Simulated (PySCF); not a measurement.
This PySCF input asks for the NMR shieldings of `[SiH]1(O[SiH3])CCCC1`, C4H12OSi2; the geometry comes from PBE0-D3(BJ)/def2-SVP.

```python
import basis_set_exchange as bse
import numpy as np
from pyscf import gto, dft
from pyscf.prop import nmr

atoms = """
Si    3.288536    0.176224    0.010611
O     1.663813    0.371709   -0.225648
Si    0.337793   -0.131790   -1.103321
C    -1.137356    0.999227   -0.785129
C    -2.268731    0.025968   -0.412578
C    -1.672210   -1.150619    0.369297
C    -0.465531   -1.695340   -0.412749
H     3.817056    1.372766    0.725579
H     3.552154   -1.042401    0.835551
H     3.995603    0.029296   -1.299451
H     0.760532   -0.253689   -2.534121
H    -1.401510    1.671411   -1.614897
H    -0.875771    1.638410    0.076439
H    -3.070265    0.522660    0.158147
H    -2.739310   -0.361729   -1.333864
H    -2.428644   -1.928421    0.563846
H    -1.335519   -0.789416    1.357408
H     0.203346   -2.319442    0.199259
H    -0.807674   -2.321416   -1.255926
"""
names = dict.fromkeys(["Si", "O", "C", "H"], "pcSseg-1")
basis = {el: gto.basis.parse(bse.get_basis(n, elements=[el], fmt="nwchem")) for el, n in names.items()}
mol = gto.M(atom=atoms, basis=basis, charge=0, verbose=0)
mf = dft.RKS(mol, xc="GGA_XC_KT2")
mf.grids.level = 2
mf.grids.alignment = dft.numint.BLKSIZE   # the property module wants whole blocks of grid points
mf.conv_tol = 1e-9
mf.kernel()

calc = nmr.RKS(mf)   # GIAO
sigma = calc.kernel()   # uncoupled for a functional without exact exchange
for i, s in enumerate(sigma):   # ppm
    w = np.linalg.eigvalsh((s + s.T) / 2)
    print("%2d %-2s iso %8.1f  s11 %8.1f  s22 %8.1f  s33 %8.1f" % (i, mol.atom_pure_symbol(i), w.mean(), *w))
```

**Question.** What does it print?

**Answer.** 
```
 0 Si iso    398.2  s11    349.8  s22    358.2  s33    486.6
 1 O  iso    299.4  s11    227.5  s22    334.0  s33    336.8
 2 Si iso    337.1  s11    277.9  s22    355.1  s33    378.1
 3 C  iso    166.0  s11    152.7  s22    162.4  s33    183.0
 4 C  iso    153.2  s11    133.4  s22    156.1  s33    170.1
 5 C  iso    152.8  s11    135.4  s22    155.7  s33    167.2
 6 C  iso    166.6  s11    157.9  s22    169.1  s33    172.8
 7 H  iso     26.1  s11     22.7  s22     24.2  s33     31.3
 8 H  iso     26.0  s11     22.4  s22     24.7  s33     31.0
 9 H  iso     26.0  s11     22.8  s22     24.2  s33     30.8
10 H  iso     25.7  s11     22.1  s22     24.5  s33     30.5
11 H  iso     30.0  s11     25.5  s22     27.8  s33     36.6
12 H  iso     30.6  s11     26.4  s22     28.5  s33     37.0
13 H  iso     29.1  s11     23.9  s22     27.1  s33     36.2
14 H  iso     30.3  s11     25.5  s22     28.2  s33     37.0
15 H  iso     29.1  s11     23.8  s22     27.2  s33     36.3
16 H  iso     29.8  s11     25.7  s22     28.0  s33     35.8
17 H  iso     30.2  s11     26.4  s22     27.7  s33     36.4
18 H  iso     31.0  s11     26.2  s22     28.5  s33     38.2
```

These numbers come from an equivalent density-fitted implementation of the same equations, which agrees with the script to about 0.01 ppm for H and up to a few tenths of a ppm for heavy atoms, so last digits may differ.

**Question.** Turn these shieldings into chemical shifts. References, each an isolated molecule treated in the same way: ²⁹Si (361.05 ppm) and ¹³C (183.22 ppm) and ¹H (31.18 ppm) against TMS; H2O for ¹⁷O (330.66 ppm).

**Answer.** Averaging equivalent atoms: Si 2: 24.0; Si 0: -37.1; O 1: 31.2; C 4/5: 30.2; C 3/6: 16.9; H 10: 5.49; H 7/8/9: 5.17; H 13/16: 1.71; H 14/15: 1.49; H 12/17: 0.79; H 11/18: 0.71 ppm. Experimental scales use liquid or dissolved standards, which lie at an offset from isolated H2O (liquid H2O: subtract about 36 ppm).

Size and cost of the density-fitted run: 193 basis functions, 60 s wall time on 1 thread of an Arm Neoverse N1, shared host; peak memory 0.89 GiB.
